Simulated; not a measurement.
Reaction (ligand exchange at the Nb–N bond): `[CH3][Nb]([NH2])([F])=[S]` + H–F → `[CH3][Nb]([F])([F])=[S]` + NH₃

Computed with an electronic-structure code on PBE0-D4/def2-TZVP structures; ΔE is electronic, products minus reactants. CCSD(T)/CBS adds triple-zeta CCSD(T) − MP2 to the extrapolated MP2 energy (def2 sets, frozen cores). This one scheme is used for every species. DFT in def2-TZVPP. def2 core potentials past Kr. For Nb outer-core shells are correlated without core-valence functions, which leaves a few kJ/mol of doubt a bond. One conformer a species, not always the lowest.

Is it downhill or uphill in electronic energy at CCSD(T)/CBS, and by how much? (Best estimate.)

Computed: Downhill: ΔE = -15.3 kcal/mol.

What do these levels give: PBE-D4, revPBE-D4, r2SCAN0-D4, PBE, LC-ωPBE, HF/def2-QZVPP? (Estimate.)

The calculation gave: PBE-D4 -18.3, revPBE-D4 -17.9, r2SCAN0-D4 -18.0, PBE -19.3, LC-ωPBE -20.1, HF/def2-QZVPP -20.0 kcal/mol.

Largest T1 diagnostic among the species: 0.023, so the coupled-cluster value is less sure than usual.

From r2SCAN to r2SCAN0 (25 % exact exchange), in def2-TZVPP and without D4, ΔE moves by +1.5 kcal/mol. At CCSD(T), def2-SVP lies −1.9 kcal/mol from the extrapolated value and def2-TZVPP −0.5 kcal/mol.

Wall-clock times of runs on species here (2 to 10 atoms): revPBE-D4/def2-TZVPP single point (4 runs), 0.15 to 2.4 s each; CCSD(T)/def2-TZVPP single point (4 runs), 0.25 s to 4.4 min each. They ran on 2 to 4 threads of various AMD EPYC, Arm Neoverse and Intel Xeon processors (where recorded). Some hosts were shared with other jobs. The program was a development build.
